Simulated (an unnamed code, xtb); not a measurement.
One start relaxed at several levels (xtb for GFN2-xTB, else the unnamed code in def2-TZVP; correlated levels with the program's default frozen cores; the unnamed code runs restricted): F2Na2, start arrangement: rhombus, atoms in the order Na-F-Na-F.

```xyz
4

Na    -1.1807     0.2142     0.3257
F     -0.1142     1.5916    -1.4610
Na     1.1807    -0.2142    -0.3257
F      0.1142    -1.5916     1.4610
```
Charge 0, spin multiplicity 1.

MP2 started from a stationary point reached with PBE0-D3(BJ)/def2-TZVP. Bonds are judged by distance (1.2 times the sum of covalent radii, 1.32 for bridging hydrogen, 1.5 where pieces are held stiffly; atoms across a flat four-ring of two O, N, S or halogen bridges, and doubly bridged s-block atoms, are not joined).

| level | first stationary point | lowering from it (kcal/mol) | final structure | point group | F–Na bonds (Å) | lowest mode (cm⁻¹) | rough cost (core-s, shared machine) |
|---|---|---|---|---|---|---|---|
| GFN2-xTB | minimum | 0.0 | network as at the start; planar, 4 bonds (2 F with 2 neighbours, 2 Na with 2 neighbours) | D2h | 1.901 | 162 | - |
| PBE0-D3(BJ) | minimum | 0.0 | network as at the start; planar, 4 bonds (2 F with 2 neighbours, 2 Na with 2 neighbours) | D2h | 2.070 | 155 | 30 |
| MP2 | minimum | 0.0 | network as at the start; planar, 4 bonds (2 F with 2 neighbours, 2 Na with 2 neighbours) | D2h | 2.075 | 157 | 50 (from a pre-relaxed start) |

MP2: Frozen core orbitals: 4, fewer than the noble-gas cores hold.
